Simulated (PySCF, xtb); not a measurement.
B(H)2(OH)(MeCN) (C2H6BNO), SMILES OB.N#CC (of its parts, which are bonded in the computed structure), neutral, multiplicity 1.

Geometry: B3LYP-D3(BJ)/def2-SVP. The structure was generated by enumeration; whether it is a known compound was not checked.

These are PySCF with C-PCM-M06-2X/def2-SVP values and carry that method's errors.

The values are the electrostatic part of the solvation free energy, E(continuum) − E(gas) at the gas-phase geometry, in a cavity of scaled van der Waals radii (PySCF's table); cavitation and dispersion terms are not included. In vacuum the orbital gap is 9.04 eV. The dipole moment in vacuum is 7.52 D.

Task: Estimate the values in water (ε = 78.36), acetonitrile (ε = 35.69), dimethylsulfoxide (ε = 46.83). (Estimate from the structure and the level; the computed values follow.)

Result: 
| solvent | ε | ΔG(elec) (kcal/mol) | dipole (D) | gap (eV) |
|---|---|---|---|---|
| water | 78.36 | -13.9 | 9.12 | 10.16 |
| acetonitrile | 35.69 | -13.6 | 9.09 | 10.14 |
| dimethylsulfoxide | 46.83 | -13.8 | 9.10 | 10.15 |

For comparison, GFN2-xTB/ALPB(water) (xtb, at the GFN2-xTB geometry, all terms of that model) gives -14.0 kcal/mol.
